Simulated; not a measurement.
B(NHMe2)H3 (C2H10BN). Charge 0, multiplicity 3. Geometry PBE0-D4/def2-SVP, that of the neutral singlet; atoms count from 1.

```xyz
14

B    -0.356    1.099    0.982
N     0.296   -0.161    0.178
C     0.862    0.248   -1.112
C    -0.656   -1.268    0.035
H     1.063   -0.478    0.773
H     1.600    1.041   -0.941
H     0.052    0.660   -1.729
H     1.329   -0.602   -1.634
H    -0.197   -2.130   -0.475
H    -1.011   -1.562    1.030
H    -1.517   -0.911   -0.545
H     0.545    1.924    1.092
H    -0.724    0.649    2.061
H    -1.285    1.493    0.283
```

At PBE0-D4/def2-TZVP a singlet of charge 0 lies 7.25 eV below the triplet at the same geometry.

(1) Estimate the Mulliken populations from the PBE0/def2-TZVP orbitals of the program.

(2) Where does the spin sit?

(3) And the Mayer bond orders between bonded heavy atoms (over 0.3)?

Results:

(1) 
```tsv
atom	charge (e)	spin (α − β)
B1	-0.92	1.07
N2	0.27	-0.22
C3	-0.08	-0.22
C4	-0.05	-0.24
H5	-0.19	0.51
H6	0.06	0.11
H7	0.09	0.06
H8	0.10	0.07
H9	0.10	0.07
H10	0.02	0.15
H11	0.08	0.07
H12	0.18	0.16
H13	0.28	0.38
H14	0.07	0.04
```
Mulliken values and Mayer orders depend strongly on the basis.

(2) Summed by element: B 1.07, N -0.22, C -0.46, H 1.62, of 2 unpaired in all. Largest on single atoms: B1 1.07, H5 0.51, H13 0.38.

(3) B1–N2 0.35 (1.63 Å); N2–C3 1.08 (1.47 Å); N2–C4 1.11 (1.47 Å).
